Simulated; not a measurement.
`C[S][Ti]([Cl])([Cl])[Cl]` + H₂O → `[OH][Ti]([Cl])([Cl])[Cl]` + CH₃SH at 700 K and 1 bar (formal hydrolysis of a Ti–S bond).

Gas-phase electronic energies from the program, PBE0-D4/def2-TZVP geometries. CCSD(T)/CBS adds triple-zeta CCSD(T) − MP2 to the extrapolated MP2 energy (def2 sets, frozen cores). This one scheme is used for every species. For Ti outer-core shells are correlated without core-valence functions, which leaves a few kJ/mol of doubt a bond. Scalar relativity is left out up to krypton. One conformer a species, not always the lowest.

```
                   species  CCSD(T)/CBS energy (Eh)  H − E (kJ/mol)  S (J/(mol·K))
`C[S][Ti]([Cl])([Cl])[Cl]`              -2666.12638           202.0          560.4
                       H₂O                -76.37941            80.5          218.4
`[OH][Ti]([Cl])([Cl])[Cl]`              -2304.28409           114.0          483.1
                     CH₃SH               -438.22835           160.2          309.0
```

H − E and S are ideal-gas, rigid-rotor, harmonic terms from PBE0-D4/def2-TZVP, for one conformer and one mirror image of each species. 1 Eh = 2625.50 kJ/mol, R = 8.31446 J/(mol·K).

Problem. By hand: ΔE, ΔH, ΔS and ΔG.

Solution. ΔE = (-2304.28409) + (-438.22835) − (-2666.12638) − (-76.37941) = -0.00665 Eh = -17.5 kJ/mol. Δ(H − E) = 114.0 + 160.2 − 202.0 − 80.5 = -8.3, so ΔH = -25.8 kJ/mol. ΔS = 483.1 + 309.0 − 560.4 − 218.4 = 13.3 J/(mol·K). ΔG = -25.8 − 700 × (13.3)/1000 = -35.1 kJ/mol.

Problem. By hand: the equilibrium constant, and the temperature at which ΔG would vanish if ΔH and ΔS stayed fixed.

Solution. log₁₀ K = −ΔG/(RT ln 10) = 2.6. ΔH and −TΔS have one sign here, so there is no such temperature.

TΔS isn't small against ΔH here. A doubt of 5 kJ/mol in ΔE shifts log₁₀ K by 0.4 here. Other conformers and mirror images would add mixing entropy, several J/(mol·K) or more a flexible species. Modes under 60 cm⁻¹, often nearly free rotors, make the harmonic entropy too high. These are equilibria of isolated gas molecules and say nothing of rates. Largest T1 diagnostic: 0.026 (customary marks: 0.02 for closed shells, 0.045 for open ones).

Wall times of runs on species here (3 to 9 atoms): PBE0-D4/def2-TZVP relaxation (4 runs), 0.8 to 28 s each; PBE0-D4/def2-TZVP vibrational analysis (4 runs), 0.8 s to 2.2 min each. They ran on 2 to 8 threads of various Arm Neoverse and Intel Xeon processors (where recorded). Some hosts were shared with other jobs. The program was a development build.
